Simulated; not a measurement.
`N#C[O][GaH2]` and `N#C[O][InH][F]` differ in one atom or group.

PBE0-D4/def2-TZVP geometries, multiplicity 1. Each molecule was computed in one conformer, which needn't be the lowest.

Elements past krypton have def2 core potentials. Scalar relativity is left out up to krypton.

| property | `N#C[O][GaH2]` |
| --- | --- |
| HOMO–LUMO gap (B3LYP/def2-TZVPP) / eV | 5.29 |
| zero-point energy (PBE0-D4/def2-TZVP) / kJ/mol | 68.7 |
| HOMO energy (B3LYP/def2-TZVPP) / eV | -7.99 |
| HOMO energy (ωB97M-V/def2-TZVPP) / eV | -10.52 |
| HOMO–LUMO gap (PBE0/def2-TZVPP) / eV | 5.83 |
| size of the dipole moment (B3LYP/def2-TZVPP) / D | 5.84 |

Task: Give the same properties after the change, and the shifts. (An estimate is asked.)

Result: the program gave:
| property | `N#C[O][InH][F]` | shift |
| --- | --- | --- |
| HOMO–LUMO gap (B3LYP/def2-TZVPP) / eV | 4.86 | -0.43 |
| zero-point energy (PBE0-D4/def2-TZVP) / kJ/mol | 52.9 | -15.8 |
| HOMO energy (B3LYP/def2-TZVPP) / eV | -7.82 | 0.17 |
| HOMO energy (ωB97M-V/def2-TZVPP) / eV | -10.34 | 0.18 |
| HOMO–LUMO gap (PBE0/def2-TZVPP) / eV | 5.46 | -0.37 |
| size of the dipole moment (B3LYP/def2-TZVPP) / D | 7.59 | 1.75 |

With PBE0 the HOMO rises by 0.18 eV and the LUMO falls by 0.19 eV, so the gap narrows by about 0.37 eV. PBE moves the HOMO by 0.18 eV and ωB97M-V by 0.18 eV. Dipoles are sizes alone; their direction can turn.

B3LYP here is the variant with VWN-RPA as its local correlation; programs differ in this.

Wall times of runs on species here (6 atoms): PBE0-D4/def2-TZVPP single point (2 runs), 2.1 to 3.5 s each; B97M-V/def2-TZVPP single point (2 runs), 6 to 11 s each; wB97M-V/def2-TZVPP single point (2 runs), 8 to 15 s each; PBE0-D4/def2-TZVP relaxation (2 runs), 42 to 57 s each; PBE0-D4/def2-TZVP vibrational analysis (2 runs), 67 s to 2.2 min each. They ran on 2 threads of Arm Neoverse V1 or Arm Neoverse V2. The hosts were shared, and the program was a development build.
